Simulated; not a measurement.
A set of 12 reactions (substitution), with CCSD(T)/CBS values in kJ/mol:

| reaction | ΔE |
| --- | --- |
| `CB[CH2][GaH2]` + `O[SiH](Cl)[GeH3]` → `CO[SiH](Cl)[GeH3]` + `B[CH2][GaH2]` | 109.3 |
| `CSc1ccccc1` + HCl → `Clc1ccccc1` + CH₃SH | 25.7 |
| `CCCC(C(C)=O)C(C)=O` + `OB(O)S` → `CCSB(O)O` + `CC(=O)C(C)C(C)=O` | -0.9 |
| `CC[Te]C` + `[CH3][Ge]([NH2])([OH])[F]` → `C[O][Ge]([CH3])([NH2])[F]` + `CC[TeH]` | 67.7 |
| `C[CH](S)[SbH2]` + `O[SiH2][AlH2]` → `CO[SiH2][AlH2]` + `S[CH2][SbH2]` | 59.2 |
| `C=C[NH][Zn][CH3]` + `CCN` → `C=CNCC` + `[CH3][Zn][NH2]` | 0.0 |
| `C[SiH2][O][GeH2][CH3]` + `N[SiH](N)N` → `CN[SiH](N)N` + `C[SiH2][O][GeH3]` | 82.3 |
| `CCCCCCCCCCCC` + `[OH][Zn][SH]` → `C[S][Zn][OH]` + `CCCCCCCCCCC` | 22.3 |
| `CC(C)[NH][AlH2]` + `[OH][Al]([F])[Cl]` → `CC(C)[O][Al]([F])[Cl]` + `[NH2][AlH2]` | 8.2 |
| `C=CC(O)F` + H–F → `C=CC(F)F` + H₂O | 6.9 |
| `C[O][GeH]([CH3])[SeH]` + `O[Si]S` → `CS[Si]O` + `C[O][GeH2][SeH]` | 42.2 |
| `CC1CCCCC1` + `[OH][Al]([OH])[SiH3]` → `C[O][Al]([OH])[SiH3]` + `C1CCCCC1` | 94.9 |

Gas-phase electronic energies from the program, PBE0-D4/def2-TZVP geometries. CBS: MP2 limit from def2 TZ/QZ plus the TZ coupled-cluster correction, frozen cores. This one scheme is used for every species. DFT in def2-TZVPP. B3LYP here is the variant with VWN-RPA as its local correlation; programs differ in this. def2 core potentials past Kr. For Ga, Ge, Sb, Se, Te outer-core shells are correlated without core-valence functions, which leaves a few kJ/mol of doubt a bond. Scalar relativity is left out up to krypton. One conformer a species, not always the lowest.

Task: Give the mean, mean absolute and largest difference (level minus CCSD(T)/CBS, kJ/mol) for: r2SCAN-D4, PBE0-D4, ωB97X-V, r2SCAN, PBE0, B3LYP, HF/def2-TZVPP, MP2/def2-TZVPP, SCS-MP2/def2-TZVPP, CCSD/def2-TZVPP, CCSD(T)/def2-TZVPP, SCS-MP2/def2-QZVPP, MP2/CBS(def2), CCSD/CBS(def2). (An estimate is asked.)

Result: Computed: 
```tsv
level	mean	mean absolute	largest
r2SCAN-D4	-3.8	4.1	-8.4
PBE0-D4	-3.1	3.4	-7.8
ωB97X-V	-5.4	5.4	-12.6
r2SCAN	-4.6	5.0	-8.1
PBE0	-5.1	5.5	-9.8
B3LYP	-9.3	9.3	-16.5
HF/def2-TZVPP	-11.4	12.5	-23.2
MP2/def2-TZVPP	2.9	3.0	5.3
SCS-MP2/def2-TZVPP	-1.5	2.0	-5.2
CCSD/def2-TZVPP	-1.7	3.8	-9.7
CCSD(T)/def2-TZVPP	-0.8	2.6	-7.9
SCS-MP2/def2-QZVPP	-1.1	1.3	-3.4
MP2/CBS(def2)	3.7	4.8	10.0
CCSD/CBS(def2)	-0.9	1.3	-2.8
```

The largest T1 diagnostic in the set is 0.016, for `[OH][Zn][SH]` (customary mark 0.02).

CCSD(T)/CBS is a level of theory with its own doubt, and the functionals carry their triple-zeta basis error, so these figures describe this set and don't rank the functionals.

Wall times of runs on species here (2 to 38 atoms): PBE0-D4/def2-TZVPP single point (48 runs), 0.15 to 22 s each on 2 to 11 threads, plus one NVIDIA H100 GPU for 14 of the runs; wB97X-V/def2-TZVPP single point (48 runs), 0.4 to 38 s each on 2 to 11 threads, plus one NVIDIA H100 GPU for 14 of the runs; PBE0-D4/def2-TZVP relaxation (48 runs), 0.65 s to 1.8 min each on 2 to 11 threads, plus one NVIDIA H100 GPU for 16 of the runs; PBE0-D4/def2-TZVP vibrational analysis (25 runs), 0.8 s to 4.3 min each on 2 to 4 threads, plus one NVIDIA H100 GPU for one of the runs. They ran on various AMD EPYC, Arm Neoverse and Intel Xeon processors (where recorded). Some hosts and some GPUs were shared, and the program was a development build.
